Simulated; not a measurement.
Program: an electronic-structure code. Geometries: PBE0-D4/def2-TZVP. ΔE: electronic, gas phase. CCSD(T)/CBS is the MP2 limit (def2-TZVPP, def2-QZVPP) plus CCSD(T) − MP2 in def2-TZVPP, frozen cores. This one scheme is used for every species. DFT in def2-TZVPP. One conformer a species, not always the lowest.

Consider the silylene formation by 1,1-elimination: `CCO[SiH2]Cl` → ethanol + `[SiH]Cl`.

```json
{"level": "PBE0-D4", "ΔE (kcal/mol)": "72.5", "difference from CCSD(T)/CBS": "-0.2"}
{"level": "CAM-B3LYP-D4", "ΔE (kcal/mol)": "74.1", "difference from CCSD(T)/CBS": "1.4"}
{"level": "ωB97M-V", "ΔE (kcal/mol)": "70.9", "difference from CCSD(T)/CBS": "-1.8"}
{"level": "BHLYP", "ΔE (kcal/mol)": "72.6", "difference from CCSD(T)/CBS": "-0.1"}
{"level": "MP2/def2-SVP", "ΔE (kcal/mol)": "73.5", "difference from CCSD(T)/CBS": "0.8"}
{"level": "CCSD/def2-SVP", "ΔE (kcal/mol)": "67.7", "difference from CCSD(T)/CBS": "-5.0"}
{"level": "HF/def2-TZVPP", "ΔE (kcal/mol)": "72.5", "difference from CCSD(T)/CBS": "-0.2"}
{"level": "SCS-MP2/def2-TZVPP", "ΔE (kcal/mol)": "74.3", "difference from CCSD(T)/CBS": "1.6"}
{"level": "CCSD/def2-TZVPP", "ΔE (kcal/mol)": "71.2", "difference from CCSD(T)/CBS": "-1.5"}
{"level": "SCS-MP2/def2-QZVPP", "ΔE (kcal/mol)": "75.2", "difference from CCSD(T)/CBS": "2.5"}
{"level": "CCSD(T)/CBS", "ΔE (kcal/mol)": "72.7", "difference from CCSD(T)/CBS": "0"}
```

Problem. What do rigid-rotor, harmonic-oscillator terms from PBE0-D4/def2-TZVP frequencies (298.15 K, 1 bar) make of the CCSD(T)/CBS value? (An estimate is asked.)

Solution. The program gave: ΔZPE = -1.4 kcal/mol, ΔH = +71.9 kcal/mol, ΔS = 159 J/(mol·K), ΔG = +60.6 kcal/mol. Modes under 50 cm⁻¹ make the entropy rough.

Largest T1 diagnostic among the species: 0.013.

From PBE to PBE0 (25 % exact exchange), in def2-TZVPP and without D4, ΔE moves by +4.1 kcal/mol. Leaving LDA and LC-ωPBE aside and taking each functional with its dispersion term where it has one, the values, not all of them listed here, spread over 10.0 kcal/mol, from BLYP-D4 to r2SCAN0-D4. LDA lies +8.7 kcal/mol from PBE without D4.

CCSD(T)/CBS has its own doubt, a few kJ/mol and more with outer-core shells, so smaller differences from it don't rank the levels.

Wall times of runs on species here (3 to 12 atoms): BLYP-D4/def2-TZVPP single point (3 runs), 1.2 to 3.8 s each on 2 to 4 threads; PBE0-D4/def2-TZVPP single point (3 runs), 0.91 to 6 s each on 2 to 4 threads; CAM-B3LYP-D4/def2-TZVPP single point (3 runs), 2.4 to 7 s each on 2 to 4 threads; wB97M-V/def2-TZVPP single point (3 runs), 5.5 to 22 s each on 2 to 4 threads; CCSD(T)/def2-QZVPP single point, 16 s on 2 threads; PBE0-D4/def2-TZVP vibrational analysis (3 runs), 11 s to 5.1 min each on 2 to 4 threads. The processor was Arm Neoverse N1 (where recorded). Some hosts were shared with other jobs. The program was a development build.
